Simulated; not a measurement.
**Molecular dynamics of Re$_{6}$HC**

Input:

```yaml
accuracy: low
crystal:
  lattice:
    - [5.52, 0.0, 0.0]
    - [2.76, 4.78046, 0.0]
    - [0.0, 0.0, 18.4574]
  atoms:
    - { symbol: Re, position: [0.0, 0.0, 0.0541788] }
    - { symbol: Re, position: [0.5, 0.0, 0.0541788] }
    - { symbol: Re, position: [0.0, 0.5, 0.0541788] }
    - { symbol: Re, position: [0.5, 0.5, 0.0541788] }
    - { symbol: Re, position: [-0.1666667, 0.3333333, 0.1749271] }
    - { symbol: Re, position: [0.3333333, 0.3333333, 0.1749271] }
    - { symbol: Re, position: [-0.1666667, 0.8333333, 0.1749271] }
    - { symbol: Re, position: [0.3333333, 0.8333333, 0.1749271] }
    - { symbol: Re, position: [0.0, 0.0, 0.2956754] }
    - { symbol: Re, position: [0.5, 0.0, 0.2956754] }
    - { symbol: Re, position: [0.0, 0.5, 0.2956754] }
    - { symbol: Re, position: [0.5, 0.5, 0.2956754] }
    - { symbol: C, position: [-0.0146207, 0.2238144, 0.513258] }
    - { symbol: C, position: [-0.1849782, 0.1254246, 0.513258] }
    - { symbol: H, position: [0.0771103, 0.2767935, 0.5566011] }
    - { symbol: H, position: [-0.2767092, 0.0724455, 0.5566011] }
basis:
  ecutwfc: 420.0
kpoints:
  mp_grid: { grid: [3, 3, 1] }
hamiltonian:
  xc: pbesol
scf:
  occupations: { method: fermi_dirac, width: 0.05 }
  lower_state_search: "off"
  max_iter: 81
md:
  timestep: 5.0
  n_steps: 200
  ensemble: nve
  initial_velocities: zero
  seed: 886396
  initial_site_velocities:
    - { site: 12, velocity: [0.011404, 0.0, -0.031331] }
    - { site: 13, velocity: [0.011404, 0.0, -0.031331] }
    - { site: 14, velocity: [0.011404, 0.0, -0.031331] }
    - { site: 15, velocity: [0.011404, 0.0, -0.031331] }
  constraints: [{ sites: [0, 1, 2, 3] }]
```

Launched with:

```bash
$ dft run input.yaml --threads 4 --pin off --max-ram 10240MiB --backend cpu --events-out ev --progress --plain --runs-dir out
```

It starts from an unrelaxed structure (largest force component 6.64 eV/Å).

Output, in part (step lines):

```
md step     0: t =     0.00 fs  T =   967.1 K  F+E_penalty+E_count = -129356.34240597 eV  E_kin = 1.500021 eV  conserved = -129354.84238543 eV  (12 SCF iters)
md step     1: t =     5.00 fs  T =  1470.9 K  F+E_penalty+E_count = -129356.24805209 eV  E_kin = 2.281534 eV  conserved = -129353.96651768 eV  (10 SCF iters)
md step     2: t =    10.00 fs  T = 986113.4 K  F+E_penalty+E_count = -129309.59787903 eV  E_kin = 1529.580264 eV  conserved = -127780.01761494 eV  (13 SCF iters)
md step     3: t =    15.00 fs  T = 3884821.9 K  F+E_penalty+E_count = -129342.52262952 eV  E_kin = 6025.824822 eV  conserved = -123316.69780774 eV  (16 SCF iters)
md step     4: t =    20.00 fs  T = 56210551.1 K  F+E_penalty+E_count = -129067.76733627 eV  E_kin = 87189.309281 eV  conserved = -41878.45805534 eV  (15 SCF iters)
md step     5: t =    25.00 fs  T = 198296727.2 K  F+E_penalty+E_count = -129341.95212161 eV  E_kin = 307582.016978 eV  conserved = 178240.06485601 eV  (21 SCF iters)
md step     6: t =    30.00 fs  T = 195079227.2 K  F+E_penalty+E_count = -129343.86848661 eV  E_kin = 302591.288328 eV  conserved = 173247.41984111 eV  (16 SCF iters)
md step     7: t =    35.00 fs  T = 192874702.6 K  F+E_penalty+E_count = -129343.46860888 eV  E_kin = 299171.806217 eV  conserved = 169828.33760767 eV  (26 SCF iters)
md step     8: t =    40.00 fs  T = 192634128.0 K  F+E_penalty+E_count = -129341.23031586 eV  E_kin = 298798.646102 eV  conserved = 169457.41578664 eV  (32 SCF iters)
md step     9: t =    45.00 fs  T = 16143319056.4 K  F+E_penalty+E_count = -125772.94366311 eV  E_kin = 25040224.847977 eV  conserved = 24914451.90431385 eV  (23 SCF iters)
md step    10: t =    50.00 fs  T = 63898453574.0 K  F+E_penalty+E_count = -129345.57421675 eV  E_kin = 99114168.488858 eV  conserved = 98984822.91464111 eV  (39 SCF iters)
md step    11: t =    55.00 fs  T = 63573343317.3 K  F+E_penalty+E_count = -128803.26384396 eV  E_kin = 98609883.471637 eV  conserved = 98481080.20779337 eV  (16 SCF iters)
md step    12: t =    60.00 fs  T = 63085087543.1 K  F+E_penalty+E_count = -129255.83685312 eV  E_kin = 97852540.181462 eV  conserved = 97723284.34460922 eV  (33 SCF iters)
md step    13: t =    65.00 fs  T = 62902076547.1 K  F+E_penalty+E_count = -129332.10906319 eV  E_kin = 97568668.167728 eV  conserved = 97439336.05866466 eV  (21 SCF iters)
md step    14: t =    70.00 fs  T = 62893169682.2 K  F+E_penalty+E_count = -129225.62093916 eV  E_kin = 97554852.551510 eV  conserved = 97425626.93057130 eV  (14 SCF iters)
```

The run was cut off at its time limit. The conserved energy changed by up to 6.2e+09 meV per atom, so the integration failed: the time step of 5 fs is too long for the fastest motions that this run met, and the later frames carry no physical meaning.

Mean squared displacements from the first frame to the last: Re 0.16 Å², C 49293780.94 Å², H 7360337.02 Å².

Last frame:

```xyz
16
Lattice="5.5200 0.0000 0.0000 2.7600 4.7805 0.0000 0.0000 0.0000 18.4574" Properties=species:S:1:pos:R:3
Re 0.000 0.000 1.000
Re 2.760 0.000 1.000
Re 1.380 2.390 1.000
Re 4.140 2.390 1.000
Re -0.027 1.696 3.069
Re 2.732 1.594 3.216
Re 1.353 3.958 3.210
Re 2.941 4.566 3.084
Re 0.026 0.213 5.256
Re 2.764 0.002 5.397
Re 1.401 2.436 5.399
Re 4.180 2.421 5.313
C -3995.707 5126.864 2662.693
C 4113.742 -5038.241 -2633.615
H 472.351 235.852 -25.721
H -2340.887 1025.674 -2803.540
```

Run time: 79 min on 4 threads of AMD EPYC 7B13 (Zen 3) (shared host), peak memory 1.7 GiB.
